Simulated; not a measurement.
Someone proposes this structure and relaxes it. MnH4, multiplicity 4.

```xyz
5

Mn    -0.0284     0.0132     0.0312
H      1.6823     0.0376     0.0062
H     -0.0003     1.6642     0.0245
H     -1.6765     0.0055    -0.0318
H      0.0229    -1.7205    -0.0301
```
Charge 0, spin multiplicity 4.

Method: B3LYP (VWN5)/def2-TZVP, unrestricted.

After 22 energy evaluations the energy has fallen by 37.7 kcal/mol and it rearranges, and the centre is four-coordinate with largest angles of 167° and 166°, with a short H···H contact of 0.83 Å; an H2 unit (H2–H3 0.83 Å) sits side-on at Mn1. Against the intended bonding: Newly counted as bonds: H2–H3 (2.34 → 0.83 Å). The end point (Cs): minimum.

Final distances Mn1–H2 1.782 Å, Mn1–H3 1.741 Å, Mn1–H4 1.569 Å, Mn1–H5 1.606 Å; angles at Mn1 27, 71, 96, 98, 166, 167°.

Only multiplicities 2 and 4 were compared, and the doublet does not end lower. The sextet, which is the ground state of MnH2 itself, was not included, so this quartet is not shown to be the lowest state. <S²> is 3.99 against 3.75 for a pure state. Bonds are judged by distance (1.2 times the sum of covalent radii, 1.32 for bridging hydrogen, 1.5 where pieces are held stiffly; atoms across a flat four-ring of two O, N, S or halogen bridges, and doubly bridged s-block atoms, are not joined).
